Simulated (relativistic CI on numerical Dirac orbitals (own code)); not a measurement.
## Inner-shell lines of Fl CIII

Computed by Dirac-Coulomb-Breit CI, orbitals from a KLI potential per configuration, model QED (radiative potential, 1s self-energy scaled to tabulated hydrogen-like ionisation energies up to Z = 110 and extrapolated), unscaled Slater integrals (own radial code, finite nucleus).

Configuration list (outside the closed core 2s2 2p6): 1s²3s², 1s3s²3p, 1s3s²4p, 1s3s3p4p, 1s²3s3p, 1s3s3p². Levels of other configurations are missing.

The table holds the strongest lines. The upper levels have an inner-shell vacancy. Auger decay, open to those above the ionisation limit, is not computed, and radiative decays to configurations outside the model are missing too. Absolute energies can be off by a few tenths of a per cent, so close lines can change order. LS names give the leading component, which can be well under half, for lower levels too. Brackets number the levels in order of energy.

```
  E (eV)              Upper             Lower   A (s⁻¹)  gA (s⁻¹)
191445.1    1s3s3p² ⁵P1 [8]  1s²3s3p ³P°1 [3]  1.17e+16  3.52e+16
191502.7   1s3s²3p ³P°1 [6]    1s²3s² ¹S0 [1]  1.20e+16  3.61e+16
191523.4   1s3s3p² ³D2 [15]  1s²3s3p ¹P°1 [5]  7.74e+15  3.87e+16
191523.5   1s3s3p² ⁵P2 [12]  1s²3s3p ³P°2 [4]  8.51e+15  4.26e+16
191526.8   1s3s3p² ³D3 [13]  1s²3s3p ³P°2 [4]  1.18e+16  8.29e+16
194918.2   1s3s3p² ³P1 [14]  1s²3s3p ³P°1 [3]  1.09e+16  3.28e+16
194947.0   1s3s3p² ³D2 [15]  1s²3s3p ³P°1 [3]  1.48e+16  7.42e+16
194948.8   1s3s3p² ³P1 [14]  1s²3s3p ³P°0 [2]  1.53e+16  4.58e+16
194970.0   1s3s3p² ³D1 [17]  1s²3s3p ³P°1 [3]  1.21e+16  3.64e+16
195000.6   1s3s3p² ³D1 [17]  1s²3s3p ³P°0 [2]  1.22e+16  3.66e+16
195017.9   1s3s3p² ⁵P3 [20]  1s²3s3p ³P°2 [4]  7.10e+15  4.97e+16
195028.9  1s3s²3p ¹P°1 [11]    1s²3s² ¹S0 [1]  2.76e+16  8.29e+16
195054.8   1s3s3p² ¹D2 [18]  1s²3s3p ³P°1 [3]  9.98e+15  4.99e+16
195062.5   1s3s3p² ¹P1 [23]  1s²3s3p ¹P°1 [5]  3.47e+16  1.04e+17
195077.5   1s3s3p² ³P2 [21]  1s²3s3p ³P°2 [4]  3.47e+16  1.73e+17
195100.4   1s3s3p² ³S1 [22]  1s²3s3p ³P°2 [4]  1.72e+16  5.17e+16
195122.5   1s3s3p² ³P2 [24]  1s²3s3p ¹P°1 [5]  9.57e+15  4.78e+16
202881.9  1s3s²4p ¹P°1 [35]    1s²3s² ¹S0 [1]  1.15e+16  3.45e+16
202893.7  1s3s3p4p ⁵P3 [54]  1s²3s3p ³P°2 [4]  5.28e+15  3.70e+16
202903.7  1s3s3p4p ³P1 [55]  1s²3s3p ³P°2 [4]  1.06e+16  3.17e+16
```

Timing: the run behind this needed 0.5 s on one thread (processor not recorded).
